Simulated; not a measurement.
Starting geometry of a relaxation: CH8Si3 (intended: SMILES C1[SiH2][SiH2][SiH2]1), force-field geometry of the drawing.

```xyz
12

C      0.7126     0.4450     1.0250
Si     0.8643    -1.1574     0.0537
Si    -0.8426    -0.5262    -1.2120
Si    -0.7378     1.2364     0.1282
H      1.6291     1.0616     0.9235
H      0.4642     0.2457     2.0876
H      2.1236    -1.2223    -0.7022
H      0.5413    -2.3305     0.8789
H     -0.4471    -0.2184    -2.5942
H     -2.0479    -1.3396    -0.9945
H     -0.3388     2.4570    -0.5876
H     -1.9210     1.3487     0.9935
```
Charge 0, spin multiplicity 1.

Level of theory: PBE/def2-TZVP, restricted as run.

After 6 energy evaluations the energy has fallen by 50.5 kJ/mol and the intended bonds are there. The end point (C2v): first-order saddle, 84i cm⁻¹. The lowest imaginary mode moves mainly H5, H6, H11, H7, H8.
Pushed off the saddle, the structure relaxes by a further 4.29 kJ/mol and now the bonds are those of the previous point (now against before: another conformation, Si–C–Si–Si torsions 25° against 0°). The end point (Cs): minimum.

Final geometry:
```xyz
12

C      0.5135     0.3055     1.2258
Si     0.9965    -1.0564    -0.0247
Si    -0.9939    -0.6272    -1.2202
Si    -0.5963     1.3235     0.0494
H      1.3386     0.8426     1.7122
H     -0.1177    -0.1414     2.0113
H      2.1894    -0.6241    -0.8232
H      1.2889    -2.4050     0.5623
H     -1.0341    -0.6075    -2.7152
H     -2.1550    -1.4205    -0.6994
H      0.2354     2.2954    -0.7322
H     -1.7137     2.0814     0.7020
```

Bonds are judged by distance (1.2 times the sum of covalent radii, 1.32 for bridging hydrogen, 1.5 where pieces are held stiffly; atoms across a flat four-ring of two O, N, S or halogen bridges, and doubly bridged s-block atoms, are not joined).
